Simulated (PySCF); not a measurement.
Molecule: `Brc1cccnc1`, C5H4BrN.

Atom-mapped SMILES (the numbers label the heavy atoms): `[Br:1][c:2]1[cH:3][cH:4][cH:5][n:6][cH:7]1`. Hydrogens are named by the atom that carries them.

Geometry PBE0-D3(BJ)/def2-SVP throughout; GIAO in PySCF 2.14.0 with density-fitted response routines, gas phase, one conformer, non-relativistic; equivalent atoms averaged; basis pcSseg-1.

**Question.** How do the absolute shieldings σ depend on the functional? (a selection of nuclei; ppm; last column core-seconds on shared hosts with different chips, so compare them loosely; the GGAs took longer than the global hybrids here, which isn't the general rule, and the cause wasn't traced)

**Answer.** 
```csv
functional,kind,Br1,C7,C5,C3,C4,N6,H(C5),H(C3),H(C4),core-s
HF,Hartree–Fock,2311.2,28.4,32.3,39.4,63.3,-106.8,22.88,23.57,24.47,8.6
OPBE,GGA,2011.8,36.4,41.2,50.0,62.5,-79.4,22.66,23.54,24.11,31
KT3,GGA,2011.6,37.4,42.7,50.6,63.6,-73.5,23.08,23.88,24.51,24
PBE0,global hybrid,2073.1,26.3,31.0,39.7,55.1,-102.4,22.64,23.48,24.11,18
mPW1PW91,global hybrid,2067.9,25.4,30.0,38.7,54.3,-103.4,22.70,23.54,24.17,22
B97-2,global hybrid,2058.4,29.0,33.6,42.2,57.4,-94.7,22.83,23.66,24.29,16
BHandHLYP,global hybrid,2133.7,22.7,27.2,35.3,53.4,-111.7,22.83,23.61,24.31,15
CAM-B3LYP,range-separated hybrid,2062.0,20.4,25.0,33.5,50.2,-110.6,22.74,23.55,24.21,22
wB97X-D,range-separated hybrid,2086.9,25.0,29.4,38.0,54.6,-102.9,22.73,23.55,24.20,20
```

**Question.** Which nucleus among those listed moves most, in ppm?

**Answer.** Br1 (bromine bonded to C): from 2011.6 ppm with KT3 to 2311.2 ppm with HF. The smallest spread is 0.40 ppm, at H(C4). Proton shifts span only some 12 ppm, so a few tenths of a ppm matter as much there as several ppm in carbon.

Relativistic effects, spin–orbit coupling among them, are left out; they matter for Br and for the light atoms bonded to it.
